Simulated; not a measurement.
A set of 12 reactions (ligand exchange), with CCSD(T)/CBS values in kJ/mol:

```csv
reaction,ΔE
`O=C(O)[CH2][GeH3]` + `[CH3][Al]([OH])[F]` → `[CH3][Al]([F])[O][GeH3]` + `CC(=O)O`,-44.1
`C[SiH](N)O[SiH3]` + `C/N=C\N` → `C/N=C/N[SiH3]` + `C[SiH](N)O`,43.0
`CB(S)S` + CH₃OH → `COB(S)S` + CH₄,-115.8
`[F][Ge][Br]` + `[SiH3]N[SiH3]` → `[F][Ge][N]([SiH3])[SiH3]` + HBr,41.0
`N[SiH2]B[CH2][AlH2]` + `NB(O)F` → `OB(F)[NH][AlH2]` + `CB[SiH2]N`,-32.1
`C=C[SiH2]N[SiH3]` + H₂S → `[SiH3]N[SiH2]S` + `C=C`,-61.9
`COC#C[SiH3]` + `[CH3][Al]([OH])[SiH3]` → `[CH3][Al]([SiH3])[O][SiH3]` + `C#COC`,-62.0
`CN(C)[Si](O)(O)O` + H₂Te → `O[Si](O)(O)[TeH]` + `CNC`,11.0
`N[SiH2][SiH2]Cl` + `O[SiH](Cl)Cl` → `Cl[SiH2]O[SiH](Cl)Cl` + `N[SiH3]`,-119.9
`OCOB[SiH3]` + `[NH2][Al]([OH])[SH]` → `[NH2][Al]([SH])[O][SiH3]` + `BOCO`,-135.7
`[F][Ge][Br]` + NH₃ → `[NH2][Ge][F]` + HBr,56.6
`[AlH2][O][SiH2]S` + `CB(N)F` → `CB(F)[NH][AlH2]` + `O[SiH2]S`,68.4
```

Isolated molecules relaxed with PBE0-D4/def2-TZVP; ΔE leaves out vibrations. CBS: MP2 limit from def2 TZ/QZ plus the TZ coupled-cluster correction, frozen cores. Small cases extrapolate CCSD(T) itself. Double bonds are as drawn, so ΔE can hold a change between cis and trans. Functionals use def2-TZVPP. Elements past krypton have def2 core potentials. For Br, Ge, Te outer-core shells are correlated without core-valence functions, which leaves a few kJ/mol of doubt a bond. Scalar relativity is left out up to krypton. One conformer a species, not always the lowest. Close contacts that the SMILES don't draw, and that count in the energies: H···Al 1.86 Å in `N[SiH2]B[CH2][AlH2]`; Al···F 2.01 Å in `CB(F)[NH][AlH2]`.

Task: Give the mean, mean absolute and largest difference (level minus CCSD(T)/CBS, kJ/mol) for: r2SCAN-D4, PBE0-D4, ωB97X-V, ωB97M-V, PBE, r2SCAN, MP2/def2-TZVPP, SCS-MP2/def2-TZVPP, CCSD/def2-TZVPP, CCSD(T)/def2-TZVPP, MP2/def2-QZVPP, SCS-MP2/def2-QZVPP, MP2/CBS(def2), CCSD/CBS(def2). (Best estimate.)

Result: Computed: 
| level | mean | mean absolute | largest |
| --- | --- | --- | --- |
| r2SCAN-D4 | 3.1 | 4.7 | 12.1 |
| PBE0-D4 | 6.1 | 7.7 | 18.7 |
| ωB97X-V | 0.4 | 3.0 | 6.5 |
| ωB97M-V | 1.0 | 1.9 | 7.2 |
| PBE | 8.4 | 12.4 | 29.5 |
| r2SCAN | 3.0 | 5.0 | 11.4 |
| MP2/def2-TZVPP | -2.1 | 3.2 | -7.9 |
| SCS-MP2/def2-TZVPP | -3.8 | 6.1 | -12.9 |
| CCSD/def2-TZVPP | -1.6 | 4.8 | -12.2 |
| CCSD(T)/def2-TZVPP | -0.5 | 2.8 | 8.6 |
| MP2/def2-QZVPP | -2.0 | 2.5 | -8.9 |
| SCS-MP2/def2-QZVPP | -3.7 | 4.9 | -13.7 |
| MP2/CBS(def2) | -1.5 | 2.7 | -7.9 |
| CCSD/CBS(def2) | -1.1 | 2.9 | -9.9 |

The largest T1 diagnostic in the set is 0.015, for `CC(=O)O` (customary mark 0.02).

CCSD(T)/CBS is a level of theory with its own doubt, and the functionals carry their triple-zeta basis error, so these figures describe this set and don't rank the functionals.

Wall times of runs on species here (2 to 16 atoms): PBE0-D4/def2-TZVPP single point (46 runs), 0.25 to 9.6 s each on 2 to 8 threads, plus one NVIDIA H100 GPU for 3 of the runs; wB97X-V/def2-TZVPP single point (46 runs), 0.45 to 20 s each on 2 to 8 threads, plus one NVIDIA H100 GPU for 3 of the runs; MP2/def2-QZVPP single point (33 runs), 3.5 to 36 s each on 2 to 8 threads, plus one NVIDIA H100 GPU for 4 of the runs; PBE0-D4/def2-TZVP vibrational analysis (34 runs), 1.5 s to 3.3 min each on 2 to 8 threads, plus one NVIDIA H100 GPU for one of the runs. They ran on various AMD EPYC, Arm Neoverse and Intel Xeon processors (where recorded). Some hosts and some GPUs were shared, and the program was a development build.
